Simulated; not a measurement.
Reactions of CH9NOSi2 (`C[SiH](N)O[SiH3]`).

Program: an electronic-structure code. Geometries: PBE0-D4/def2-TZVP. ΔE: electronic, gas phase. CCSD(T)/CBS is the MP2 limit (def2-TZVPP, def2-QZVPP) plus CCSD(T) − MP2 in def2-TZVPP, frozen cores. This one scheme is used for every species. DFT in def2-TZVPP. B3LYP here is the variant with VWN-RPA as its local correlation; programs differ in this. Elements past krypton have def2 core potentials. For Ge, In, Te outer-core shells are correlated without core-valence functions, which leaves a few kJ/mol of doubt a bond. Scalar relativity is left out up to krypton. One conformer a species, not always the lowest.

```tsv
reaction	MP2/CBS(def2) (kJ/mol)	CCSD/CBS(def2) (kJ/mol)	ωB97M-V (kJ/mol)	B3LYP-D4 (kJ/mol)	CCSD(T)/CBS(def2) (kJ/mol)
`C[SiH](N)O[SiH3]` + `C[O][InH][O]C` → `CO[SiH](N)O[SiH3]` + `C[O][InH][CH3]`	-72	-72	-74	-72	-70
`C[SiH](N)O[SiH3]` + CH₃OH → `CO[SiH](C)N` + `O[SiH3]`	20	22	19	21	21
`C[SiH](N)O[SiH3]` + `P[TeH]` → `C[SiH](N)[TeH]` + `[SiH3]OP`	110	111	109	112	111
`C[SiH](N)O[SiH3]` + H₂ → `C[SiH2]O[SiH3]` + NH₃	55	45	50	49	49
`C[SiH](N)O[SiH3]` + `[CH3][In]([F])[F]` → `C[SiH](C)O[SiH3]` + `[NH2][In]([F])[F]`	60	59	61	61	57
`C[SiH](N)O[SiH3]` + `CN(C)[SiH3]` → `CN([SiH3])[SiH3]` + `CO[SiH](C)N`	84	82	79	80	81
`C[SiH](N)O[SiH3]` + `F[SiH]([SiH3])[CH2][AlH2]` → `C[SiH](N)[CH2][AlH2]` + `F[SiH]([SiH3])O[SiH3]`	19	17	23	17	19
`C[SiH](N)O[SiH3]` + `O=[CH][GeH2][AlH2]` → `C[SiH]([AlH2])O[SiH3]` + `[NH2][GeH2][CH]=O`	122	118	122	118	118
`C[SiH](N)O[SiH3]` + `OBN[SiH3]` → `OB([SiH3])N[SiH3]` + `C[SiH](N)O`	136	133	130	130	129
`C[SiH](N)O[SiH3]` → `OC([SiH3])N[SiH3]`	400	392	381	377	387
```

Largest T1 diagnostic: 0.017, for `C[O][InH][O]C`.

Wall-clock times of runs on species here (2 to 15 atoms): PBE0-D4/def2-TZVPP single point (28 runs), 0.05 to 7 s each on 2 to 4 threads, plus one NVIDIA H100 GPU for 4 of the runs; PBE0-D4/def2-TZVP vibrational analysis (18 runs), 0.15 s to 6.1 min each on 2 to 4 threads. They ran on various AMD EPYC, Arm Neoverse and Intel Xeon processors (where recorded). Some hosts and some GPUs were shared with other jobs. The program was a development build.
